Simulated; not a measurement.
Values are calculated unless marked as measured or tabulated.
Kinetic energies: the exact non-interacting value of the Kohn-Sham orbitals and orbital-free approximations, as 100 (|E| - |E exact|)/|E exact|, negative where the magnitude is too small. Species: Bi4+ [Xe] 4f14 5d10 6s1; Ge2+ [Ar] 3d10 4s2; Cd [Kr] 4d10 5s2; Pd [Kr] 4d10. Code: a radial shooting solver on a logarithmic mesh with Libxc functionals. Model: non-relativistic Kohn-Sham, exchange-only PBE, spin-polarised, spherical densities, point nucleus. Every spin shell is full or empty, so the densities are truly spherical. Functionals are evaluated on that one density, not self-consistently.

functional          Bi4+     Ge2+       Cd       Pd
exact (hartree)  20091.1  2074.34  5464.52  4937.38
Thomas-Fermi       -4.55    -6.18    -5.35    -5.43
von Weizsacker    -65.03   -51.69   -57.89   -57.29
TF + vW           +30.42   +42.13   +36.76   +37.28
TF + vW/9          -0.67    -0.81    -0.67    -0.68
TF + vW/5          +2.44    +3.48    +3.07    +3.11
APBEK              +0.05    +0.04    +0.13    +0.13
Perdew 92          -0.66    -0.80    -0.66    -0.67
Pearson            -0.82    -1.21    -0.92    -0.94

Run times: 4 timed runs behind this took 0.25 to 0.41 s of wall time each, on one thread (processor not recorded).
